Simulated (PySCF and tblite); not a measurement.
Values are calculated unless marked as measured or tabulated.
Stationary points of C₄H₃F₃O₂ at GFN2-xTB, in Å:

Structure A

```
 1 O     2.827    0.275    1.115
 2 C     1.715   -0.071    0.823
 3 C     0.771    0.808    0.117
 4 C    -0.459    0.481   -0.290
 5 O    -1.316    1.359   -0.863
 6 C    -1.056   -0.909   -0.067
 7 F    -0.298   -1.869   -0.631
 8 F    -2.269   -1.012   -0.609
 9 F    -1.168   -1.225    1.230
10 H     1.341   -1.077    1.073
11 H     1.127    1.811   -0.078
12 H    -1.215    1.431   -1.819
```

Structure B

```
 1 O     2.815    0.244    1.278
 2 C     1.729   -0.077    0.873
 3 C     0.869    0.816    0.101
 4 C    -0.347    0.520   -0.380
 5 O    -1.061    1.412   -1.079
 6 C    -0.994   -0.842   -0.164
 7 F    -0.281   -1.844   -0.689
 8 F    -2.207   -0.887   -0.747
 9 F    -1.182   -1.126    1.129
10 H     1.324   -1.084    1.071
11 H     1.260    1.805   -0.094
12 H    -1.921    1.066   -1.366
```

Structure C

```
 1 O     2.763    0.371    1.124
 2 C     1.677   -0.034    0.801
 3 C     0.742    0.759    0.003
 4 C    -0.479    0.379   -0.398
 5 O    -1.325    1.113   -1.128
 6 C    -1.074   -0.982   -0.062
 7 F    -0.322   -1.985   -0.541
 8 F    -2.294   -1.136   -0.564
 9 F    -1.166   -1.171    1.263
10 H     1.328   -1.036    1.095
11 H     1.102    1.742   -0.275
12 H    -0.951    1.979   -1.343
```

Geometries: GFN2-xTB; energies: BHandHLYP/pcSseg-1 + D3(BJ); zero-point and thermal terms from GFN2-xTB harmonic modes (soft modes blended into free rotors).

Task: Which structure is a saddle point, and along which motion?

Result: A: one imaginary mode (529i cm⁻¹ at GFN2-xTB, mostly on H12, O5), along the rotation about the C4–O5 bond (torsion C3–C4–O5–H from 0° to 180°, rising).

Task: Give their symmetry and energies above the lowest.

Result: A C1, 5.5 kcal/mol; B Cs, 0.0 kcal/mol; C Cs, 0.2 kcal/mol.

The calculation behind this (12 atoms in its input) took 59 s (wall time) on one thread of AMD EPYC 7B13, with a peak memory of 0.77 GiB. The host was shared with other jobs.
